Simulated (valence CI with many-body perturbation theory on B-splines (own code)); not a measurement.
## Ts LII: electric-dipole lines

Method: valence CI with perturbative core correlation (CI+MBPT): six valence electrons over a frozen Dirac-Fock core [Kr] 4d10 4f14, a basis of 9 s, 9 p, 8 d, 6 f, 3 g, 1 h functions for each j, with the one-electron correlation potential Σ1, the two-electron term Σ2, the three-electron term Σ3, Breit, model QED; selected CI, second order for the rest, scaled by the run's own slope (own B-spline code, finite nucleus).

The last digits are not significant, and no measured levels were compared; by estimate large intervals hold to a few tenths of a per cent, small ones and those within an open d or f shell to about a per cent. The list stops below the first excitations out of the core. The start configuration was taken from a lighter ion of the sequence.

Lines 1 to 27 of 27 in falling wavelength, among levels below 407.31 eV, chosen from the strongest by gf and those to the six lowest levels. Wavelengths and rates use the calculated energies. Electric multipoles are in the length gauge with retardation, E1 and E2 with the static RPA response of the core. Weak lines are less certain than strong ones. Lines between different terms over intervals too small for the method are left out, as are lines whose strength nearly cancels. The highest levels of a list are the least certain.

Levels are named by their leading jj configuration (3d3/2^4 stands for four electrons in 3d with j = 3/2), which in mixed levels can hold well under half, so a name can repeat and another be missing.

| λ vac (Å) | Upper | Lower | A (s⁻¹) | S (a.u.) with core polarisation | S without |
| --- | --- | --- | --- | --- | --- |
| 125.5 | (5s^2 5p1/2 5p3/2^3) J=1 | (5s^2 5p1/2^2 5p3/2 5d5/2) J=1 | 2.77e+05 | 8.10e-07 | 8.82e-07 |
| 121.2 | (5s^2 5p1/2 5p3/2^3) J=2 | (5s^2 5p1/2^2 5p3/2 5d5/2) J=1 | 1.80e+06 | 7.93e-06 | 9.75e-06 |
| 117.2 | (5s^2 5p1/2 5p3/2^3) J=2 | (5s^2 5p1/2^2 5p3/2 5d5/2) J=3 | 4.30e+05 | 1.71e-06 | 2.08e-06 |
| 111.2 | (5s^2 5p1/2 5p3/2^3) J=1 | (5s^2 5p1/2^2 5p3/2 5d5/2) J=2 | 3.95e+06 | 8.03e-06 | 1.01e-05 |
| 110.3 | (5s^2 5p1/2^2 5d3/2^2) J=2 | (5s^2 5p1/2^2 5p3/2 5d5/2) J=1 | 1.30e+08 | 4.29e-04 | 4.69e-04 |
| 107.8 | (5s^2 5p1/2 5p3/2^3) J=2 | (5s^2 5p1/2^2 5p3/2 5d5/2) J=2 | 7.45e+06 | 2.30e-05 | 2.83e-05 |
| 107.0 | (5s^2 5p1/2^2 5d3/2^2) J=2 | (5s^2 5p1/2^2 5p3/2 5d5/2) J=3 | 7.48e+07 | 2.26e-04 | 2.54e-04 |
| 102.6 | (5s^2 5p1/2^2 5d3/2^2) J=0 | (5s^2 5p1/2^2 5p3/2 5d5/2) J=1 | 5.75e+07 | 3.07e-05 | 3.35e-05 |
| 99.07 | (5s^2 5p1/2^2 5d3/2^2) J=2 | (5s^2 5p1/2^2 5p3/2 5d5/2) J=2 | 8.71e+06 | 2.09e-05 | 2.44e-05 |
| 72.56 | (5s^2 5p1/2 5p3/2^3) J=1 | (5s^2 5p1/2^2 5p3/2 5d3/2) J=1 | 7.94e+06 | 4.49e-06 | 4.19e-06 |
| 72.06 | (5s^2 5p1/2 5p3/2^3) J=1 | (5s^2 5p1/2^2 5p3/2 5d3/2) J=0 | 1.34e+05 | 7.40e-08 | 8.92e-08 |
| 71.20 | (5s^2 5p1/2 5p3/2^3) J=2 | (5s^2 5p1/2^2 5p3/2 5d3/2) J=3 | 1.73e+07 | 1.54e-05 | 1.65e-05 |
| 71.10 | (5s^2 5p1/2 5p3/2^3) J=2 | (5s^2 5p1/2^2 5p3/2 5d3/2) J=1 | 9.78e+06 | 8.67e-06 | 7.89e-06 |
| 71.03 | (5s^2 5p1/2 5p3/2^3) J=1 | (5s^2 5p1/2^2 5p3/2 5d3/2) J=2 | 6.06e+06 | 3.22e-06 | 3.69e-06 |
| 69.62 | (5s^2 5p1/2 5p3/2^3) J=2 | (5s^2 5p1/2^2 5p3/2 5d3/2) J=2 | 4.32e+07 | 3.60e-05 | 3.70e-05 |
| 68.71 | (5s^2 5p1/2^2 5p3/2 5d3/2) J=1 | (5s^2 5p1/2^2 5p3/2^2) J=0 | 3.10e+10 | 1.49e-02 | 1.66e-02 |
| 67.30 | (5s^2 5p1/2^2 5d3/2^2) J=2 | (5s^2 5p1/2^2 5p3/2 5d3/2) J=3 | 3.54e+10 | 2.67e-02 | 2.97e-02 |
| 67.21 | (5s^2 5p1/2^2 5d3/2^2) J=2 | (5s^2 5p1/2^2 5p3/2 5d3/2) J=1 | 4.51e+10 | 3.38e-02 | 3.76e-02 |
| 66.96 | (5s^2 5p1/2^2 5p3/2 5d3/2) J=2 | (5s^2 5p1/2^2 5p3/2^2) J=2 | 4.50e+10 | 3.33e-02 | 3.71e-02 |
| 65.89 | (5s^2 5p1/2^2 5d3/2^2) J=2 | (5s^2 5p1/2^2 5p3/2 5d3/2) J=2 | 4.85e+10 | 3.42e-02 | 3.81e-02 |
| 65.65 | (5s^2 5p1/2^2 5p3/2 5d3/2) J=1 | (5s^2 5p1/2^2 5p3/2^2) J=2 | 8.02e+10 | 3.36e-02 | 3.74e-02 |
| 65.57 | (5s^2 5p1/2^2 5p3/2 5d3/2) J=3 | (5s^2 5p1/2^2 5p3/2^2) J=2 | 1.12e+10 | 1.09e-02 | 1.22e-02 |
| 64.28 | (5s^2 5p1/2^2 5d3/2^2) J=0 | (5s^2 5p1/2^2 5p3/2 5d3/2) J=1 | 1.61e+11 | 2.11e-02 | 2.35e-02 |
| 49.96 | (5s^2 5p1/2^2 5p3/2 5d5/2) J=2 | (5s^2 5p1/2^2 5p3/2^2) J=2 | 7.33e+11 | 2.25e-01 | 2.50e-01 |
| 49.10 | (5s^2 5p1/2^2 5p3/2 5d5/2) J=1 | (5s^2 5p1/2^2 5p3/2^2) J=0 | 1.13e+12 | 1.97e-01 | 2.19e-01 |
| 48.16 | (5s^2 5p1/2^2 5p3/2 5d5/2) J=3 | (5s^2 5p1/2^2 5p3/2^2) J=2 | 2.01e+12 | 7.77e-01 | 8.62e-01 |
| 47.52 | (5s^2 5p1/2^2 5p3/2 5d5/2) J=1 | (5s^2 5p1/2^2 5p3/2^2) J=2 | 1.15e+11 | 1.82e-02 | 2.04e-02 |

Timing: the run behind this took 8.8 min on one thread of Intel Xeon at 2.3 GHz. The host was shared with other jobs.
